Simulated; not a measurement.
`[CH3][Y]([OH])[F]` + H–F → `[OH][Y]([F])[F]` + CH₄ at 400 K and 1 bar (ligand exchange at a Y–C bond).

Isolated molecules relaxed with PBE0-D4/def2-TZVP; ΔE leaves out vibrations. CCSD(T)/CBS adds triple-zeta CCSD(T) − MP2 to the extrapolated MP2 energy (def2 sets, frozen cores). This one scheme is used for every species. Elements past krypton have def2 core potentials. For Y outer-core shells are correlated without core-valence functions, which leaves a few kJ/mol of doubt a bond. Each species was taken in one conformer, which may not be the lowest.

| species | CCSD(T)/CBS energy (Eh) | H − E (kJ/mol) | S (J/(mol·K)) |
| --- | --- | --- | --- |
| `[CH3][Y]([OH])[F]` | -253.82257 | 158.2 | 409.9 |
| H–F | -100.39570 | 36.5 | 182.2 |
| `[OH][Y]([F])[F]` | -313.85352 | 68.5 | 362.0 |
| CH₄ | -40.46206 | 131.3 | 197.2 |

H − E and S are ideal-gas, rigid-rotor, harmonic terms from PBE0-D4/def2-TZVP, for one conformer and one mirror image of each species. 1 Eh = 2625.50 kJ/mol, R = 8.31446 J/(mol·K).

Question: By hand: ΔE, ΔH, ΔS and ΔG.

Answer: ΔE = (-313.85352) + (-40.46206) − (-253.82257) − (-100.39570) = -0.09731 Eh = -255.5 kJ/mol. Δ(H − E) = 68.5 + 131.3 − 158.2 − 36.5 = 5.1, so ΔH = -250.4 kJ/mol. ΔS = 362.0 + 197.2 − 409.9 − 182.2 = -32.9 J/(mol·K). ΔG = -250.4 − 400 × (-32.9)/1000 = -237.2 kJ/mol.

Question: By hand: the equilibrium constant, and the temperature at which ΔG would vanish if ΔH and ΔS stayed fixed.

Answer: log₁₀ K = −ΔG/(RT ln 10) = 31.0. ΔG = 0 at ΔH/ΔS = 7611 K, far beyond where these terms or the molecules hold.

ΔH outweighs TΔS. A doubt of 5 kJ/mol in ΔE shifts log₁₀ K by 0.7 here. Other conformers and mirror images would add mixing entropy, several J/(mol·K) or more a flexible species. Modes under 60 cm⁻¹, often nearly free rotors, make the harmonic entropy too high. These are equilibria of isolated gas molecules and say nothing of rates. Largest T1 diagnostic: 0.015 (customary marks: 0.02 for closed shells, 0.045 for open ones).

Wall times of runs on species here (2 to 8 atoms): PBE0-D4/def2-TZVP relaxation (4 runs), 0.76 to 42 s each; PBE0-D4/def2-TZVP vibrational analysis (4 runs), 1.2 s to 2.2 min each. They ran on 2 threads (processor not recorded). The program was a development build.
